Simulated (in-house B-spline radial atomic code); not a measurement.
Radial electron density of Cm III (Cm2+), [Rn] 5f8. Method: scalar-relativistic (X2C) B97-1, spin-polarised, spherical fractional occupations, Fermi nucleus of rms radius 5.81532 fm. Calculated with a B-spline radial code for spherical atoms.

Caution: exact exchange at fractional occupations of open shells leaves self-interaction of up to several eV.

One-electron X2C: radii and densities carry no picture-change correction, so inner-shell <1/r> comes out high (for 1s by about 2 % at Z = 33, 5 % at 54, 10 % at 75, 30 % at 118) and <r> low.

Columns: r (bohr), 4πr²n(r) (electrons per bohr), bar.

```
0.000208    8.274 ##
0.000259     10.8 ##
0.000323    14.01 ###
0.000401    17.94 ####
0.000499    22.88 #####
0.000621       29 #######
0.000773     36.5 ########
0.000962    45.58 ##########
  0.0012    56.51 #############
 0.00149    68.98 ################
 0.00185    83.07 ###################
  0.0023    98.49 #######################
 0.00287    114.7 ##########################
 0.00357    129.8 ##############################
 0.00444    142.4 #################################
 0.00552    150.4 ###################################
 0.00687    152.2 ###################################
 0.00855    147.1 ##################################
  0.0106    136.9 ###############################
  0.0132    126.2 #############################
  0.0165    122.3 ############################
  0.0205    131.9 ##############################
  0.0255    154.9 ####################################
  0.0317    180.6 #########################################
  0.0395    191.5 ############################################
  0.0491    178.1 #########################################
  0.0611    155.2 ####################################
   0.076    152.2 ###################################
  0.0946    174.4 ########################################
   0.118    183.7 ##########################################
   0.146    153.2 ###################################
   0.182    118.1 ###########################
   0.227    124.1 #############################
   0.282    135.5 ###############################
   0.351    105.2 ########################
   0.437    62.06 ##############
   0.543    46.39 ###########
   0.676    43.22 ##########
   0.841    32.99 ########
    1.05     21.6 #####
     1.3       15 ###
    1.62    9.872 ##
    2.01     5.21 #
    2.51    1.943 
    3.12   0.5197 
    3.88  0.09669 
    4.83  0.01269 
    6.01 0.001256
```

On this grid the curve has 4 maxima, near 0.00687, 0.0395, 0.118, 0.282 bohr.

The 6p down radial function P(r) = rR(r), positive near the nucleus:

| r (bohr) | P |
| --- | --- |
| 0.000401 | 0.001169 |
| 0.000621 | 0.002064 |
| 0.000962 | 0.003694 |
| 0.00149 | 0.006704 |
| 0.0023 | 0.01223 |
| 0.00357 | 0.02251 |
| 0.00552 | 0.04065 |
| 0.00855 | 0.07085 |
| 0.0132 | 0.114 |
| 0.0205 | 0.1592 |
| 0.0317 | 0.1629 |
| 0.0491 | 0.05675 |
| 0.076 | -0.1507 |
| 0.118 | -0.2027 |
| 0.182 | 0.1307 |
| 0.282 | 0.2821 |
| 0.437 | -0.2751 |
| 0.676 | -0.3397 |
| 1.05 | 0.5422 |
| 1.62 | 0.8866 |
| 2.51 | 0.4618 |
| 3.88 | 0.09261 |
| 6.01 | 0.004911 |

Timing: the calculation behind this took 0.54 s (wall time) on one thread (processor not recorded).
